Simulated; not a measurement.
Job for the program: R-wB97X-V/def2-TZVPP on BH5O (SMILES B.O).

Input:
```yaml
crystal:
  periodic: [false, false, false]
  atoms:
    - {symbol: B, position_ang: [0.86400064, 0.07516883, 0.37689483]}
    - {symbol: H, position_ang: [1.25951223, -1.06219115, 0.38510624]}
    - {symbol: H, position_ang: [1.38012854, 0.80243516, -0.44103556]}
    - {symbol: H, position_ang: [0.65137470, 0.57096706, 1.45349081]}
    - {symbol: O, position_ang: [-0.72779684, -0.12033658, -0.23032146]}
    - {symbol: H, position_ang: [-0.67474903, -0.48952604, -1.11846787]}
    - {symbol: H, position_ang: [-1.13584599, 0.74875353, -0.30840625]}
basis:
  gaussian:
    orbitals: def2-TZVPP
hamiltonian:
  xc: {name: wB97X-V}
accuracy: high
phonons: {}
scf: {lower_state_search: off}
```

Problem. Predict the final total energy.

Solution. -103.0663 hartree.

Problem. How many basis functions does it have, and what does it roughly cost on one machine?

Solution. 132 functions; very roughly 8 core-minutes.
